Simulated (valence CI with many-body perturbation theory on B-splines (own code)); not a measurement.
**E1 line list for Rn⁷⁸⁺**

Computed by relativistic CI+MBPT: six valence electrons over a frozen Dirac-Fock core [He], a basis of 9 s, 9 p, 8 d, 6 f, 3 g, 1 h functions for each j, with the one-electron correlation potential Σ1, the two-electron term Σ2, the three-electron term Σ3, Breit, model QED; selected CI, second order for the rest, scaled by the run's own slope (own B-spline code, finite nucleus).

No measured spectrum was set against this ion. As an estimate, large intervals hold to a few tenths of a per cent, small ones and those within an open d or f shell to about a per cent. Among the levels kept, up to 1900 cm⁻¹ of a level comes from second order outside the variational space, and about a tenth of that is noise between levels of different J, which matters for small intervals.

Lines 151 to 200 of 228 in falling wavelength, among levels below 15318 eV, chosen from the strongest by gf and those to the six lowest levels. Wavelengths and rates use the calculated energies. Electric multipoles are in the length gauge with retardation, E1 and E2 with the static RPA response of the core. Weak lines are less certain than strong ones. Lines between different terms over intervals too small for the method are left out, as are lines whose strength nearly cancels. The highest levels of a list are the least certain.

Levels are named by their leading jj configuration (3d3/2^4 stands for four electrons in 3d with j = 3/2), which in mixed levels can hold well under half, so a name can repeat and another be missing. Letters in brackets count levels of one name in rising energy.

```
λ vac (nm)                               Upper                       Lower   A (s⁻¹)  S (a.u.)
    0.1335      (2s^2 2p1/2^2 2p3/2 3p3/2) J=1    (2s 2p1/2^2 2p3/2^3) J=2  1.20e+11  4.23e-07
    0.1330      (2s^2 2p1/2^2 2p3/2 3p3/2) J=2    (2s 2p1/2^2 2p3/2^3) J=2  6.53e+10  3.79e-07
    0.1248      (2s^2 2p1/2^2 2p3/2 3d3/2) J=2    (2s^2 2p1/2 2p3/2^3) J=2  1.85e+10  8.85e-08
    0.1247      (2s^2 2p1/2^2 2p3/2 3d3/2) J=3    (2s^2 2p1/2 2p3/2^3) J=2  3.57e+09  2.39e-08
    0.1246      (2s^2 2p1/2^2 2p3/2 3d3/2) J=1    (2s^2 2p1/2 2p3/2^3) J=2  4.82e+10  1.38e-07
    0.1246      (2s^2 2p1/2^2 2p3/2 3d3/2) J=2    (2s^2 2p1/2 2p3/2^3) J=1  7.17e+10  3.42e-07
    0.1244      (2s^2 2p1/2^2 2p3/2 3d3/2) J=1    (2s^2 2p1/2 2p3/2^3) J=1  1.72e+09  4.89e-09
    0.1243      (2s^2 2p1/2^2 2p3/2 3d3/2) J=0    (2s^2 2p1/2 2p3/2^3) J=1  3.35e+10  3.18e-08
    0.1222      (2s^2 2p1/2^2 2p3/2 3d5/2) J=2    (2s^2 2p1/2 2p3/2^3) J=2  3.92e+09  1.76e-08
    0.1220      (2s^2 2p1/2^2 2p3/2 3d5/2) J=3    (2s^2 2p1/2 2p3/2^3) J=2  4.83e+09  3.03e-08
    0.1220      (2s^2 2p1/2^2 2p3/2 3d5/2) J=2    (2s^2 2p1/2 2p3/2^3) J=1  7.17e+08  3.21e-09
    0.1218      (2s^2 2p1/2^2 2p3/2 3d5/2) J=1    (2s^2 2p1/2 2p3/2^3) J=2  4.37e+09  1.17e-08
    0.1216      (2s^2 2p1/2^2 2p3/2 3d5/2) J=1    (2s^2 2p1/2 2p3/2^3) J=1  1.08e+10  2.87e-08
    0.1108  (2s^2 2p1/2 2p3/2^2 3p1/2) J=1 [a]    (2s 2p1/2^2 2p3/2^3) J=1  2.04e+11  4.11e-07
    0.1107  (2s^2 2p1/2 2p3/2^2 3p1/2) J=2 [a]    (2s 2p1/2^2 2p3/2^3) J=1  8.79e+09  2.95e-08
    0.1101  (2s^2 2p1/2 2p3/2^2 3p1/2) J=2 [b]    (2s 2p1/2^2 2p3/2^3) J=1  1.02e+12  3.37e-06
    0.1099  (2s^2 2p1/2 2p3/2^2 3p1/2) J=1 [b]    (2s 2p1/2^2 2p3/2^3) J=1  9.53e+10  1.87e-07
    0.1098  (2s^2 2p1/2 2p3/2^2 3p1/2) J=1 [a]    (2s 2p1/2^2 2p3/2^3) J=2  4.73e+09  9.28e-09
    0.1097  (2s^2 2p1/2 2p3/2^2 3p1/2) J=2 [a]    (2s 2p1/2^2 2p3/2^3) J=2  9.58e+10  3.12e-07
    0.1096      (2s^2 2p1/2 2p3/2^2 3p1/2) J=3    (2s 2p1/2^2 2p3/2^3) J=2  1.41e+11  6.39e-07
    0.1093      (2s^2 2p1/2 2p3/2^2 3p1/2) J=0    (2s 2p1/2^2 2p3/2^3) J=1  1.85e+12  1.20e-06
    0.1090  (2s^2 2p1/2 2p3/2^2 3p1/2) J=2 [b]    (2s 2p1/2^2 2p3/2^3) J=2  1.72e+12  5.50e-06
    0.1089  (2s^2 2p1/2 2p3/2^2 3p1/2) J=1 [b]    (2s 2p1/2^2 2p3/2^3) J=2  8.83e+10  1.69e-07
    0.1076     (2s 2p1/2^2 2p3/2^2 3s) J=2 [a]    (2s 2p1/2^2 2p3/2^3) J=1  4.86e+13  1.49e-04
    0.1070         (2s 2p1/2^2 2p3/2^2 3s) J=3    (2s 2p1/2^2 2p3/2^3) J=2  8.25e+13  3.49e-04
    0.1068         (2s^2 2p1/2^2 2p3/2 3s) J=1  (2s^2 2p1/2^2 2p3/2^2) J=0  1.66e+14  3.00e-04
    0.1067     (2s 2p1/2^2 2p3/2^2 3s) J=1 [a]    (2s 2p1/2^2 2p3/2^3) J=1  4.76e+13  8.57e-05
    0.1066     (2s 2p1/2^2 2p3/2^2 3s) J=2 [a]    (2s 2p1/2^2 2p3/2^3) J=2  4.45e+14  1.33e-03
    0.1066     (2s 2p1/2^2 2p3/2^2 3s) J=1 [b]    (2s 2p1/2^2 2p3/2^3) J=1  4.12e+14  7.39e-04
    0.1065     (2s 2p1/2^2 2p3/2^2 3s) J=2 [b]    (2s 2p1/2^2 2p3/2^3) J=1  7.27e+13  2.17e-04
    0.1065     (2s^2 2p1/2 2p3/2^2 3s) J=2 [a]    (2s^2 2p1/2 2p3/2^3) J=2  2.01e+13  5.99e-05
    0.1064     (2s^2 2p1/2 2p3/2^2 3s) J=1 [a]    (2s^2 2p1/2 2p3/2^3) J=2  8.45e+13  1.50e-04
    0.1063     (2s^2 2p1/2 2p3/2^2 3s) J=2 [a]    (2s^2 2p1/2 2p3/2^3) J=1  6.74e+13  2.00e-04
    0.1063         (2s^2 2p1/2 2p3/2^2 3s) J=3    (2s^2 2p1/2 2p3/2^3) J=2  8.40e+13  3.49e-04
    0.1063         (2s 2p1/2^2 2p3/2^2 3s) J=0    (2s 2p1/2^2 2p3/2^3) J=1  2.42e+14  1.43e-04
    0.1062     (2s^2 2p1/2 2p3/2^2 3s) J=1 [a]    (2s^2 2p1/2 2p3/2^3) J=1  4.20e+14  7.44e-04
    0.1062         (2s^2 2p1/2^2 2p3/2 3s) J=2  (2s^2 2p1/2^2 2p3/2^2) J=2  2.48e+14  7.33e-04
    0.1062     (2s^2 2p1/2 2p3/2^2 3s) J=2 [b]    (2s^2 2p1/2 2p3/2^3) J=2  4.43e+14  1.31e-03
    0.1061         (2s^2 2p1/2^2 2p3/2 3s) J=1  (2s^2 2p1/2^2 2p3/2^2) J=2  4.11e+14  7.27e-04
    0.1060     (2s^2 2p1/2 2p3/2^2 3s) J=2 [b]    (2s^2 2p1/2 2p3/2^3) J=1  6.04e+13  1.78e-04
    0.1057     (2s 2p1/2^2 2p3/2^2 3s) J=1 [a]    (2s 2p1/2^2 2p3/2^3) J=2  2.04e+14  3.58e-04
    0.1057     (2s 2p1/2^2 2p3/2^2 3s) J=1 [b]    (2s 2p1/2^2 2p3/2^3) J=2  9.90e+13  1.73e-04
    0.1056     (2s^2 2p1/2 2p3/2^2 3s) J=1 [b]    (2s^2 2p1/2 2p3/2^3) J=2  2.09e+14  3.65e-04
    0.1056     (2s 2p1/2^2 2p3/2^2 3s) J=2 [b]    (2s 2p1/2^2 2p3/2^3) J=2  1.35e+13  3.91e-05
    0.1055         (2s^2 2p1/2 2p3/2^2 3s) J=0    (2s^2 2p1/2 2p3/2^3) J=1  2.54e+14  1.47e-04
    0.1055     (2s^2 2p1/2 2p3/2^2 3s) J=1 [b]    (2s^2 2p1/2 2p3/2^3) J=1  4.16e+13  7.23e-05
    0.1012      (2s 2p1/2^2 2p3/2^2 3p1/2) J=3    (2s^2 2p1/2 2p3/2^3) J=2  5.76e+10  2.06e-07
    0.1012  (2s 2p1/2^2 2p3/2^2 3p1/2) J=2 [a]    (2s^2 2p1/2 2p3/2^3) J=2  1.46e+11  3.74e-07
    0.1010  (2s 2p1/2^2 2p3/2^2 3p1/2) J=2 [a]    (2s^2 2p1/2 2p3/2^3) J=1  3.95e+11  1.01e-06
    0.1001  (2s 2p1/2^2 2p3/2^2 3p1/2) J=1 [a]    (2s^2 2p1/2 2p3/2^3) J=2  1.05e+11  1.56e-07
```

Timing: the calculation behind this took 6.6 min of wall time on one thread of Intel Xeon at 2.3 GHz. The host was shared with other jobs, which can slow a run.
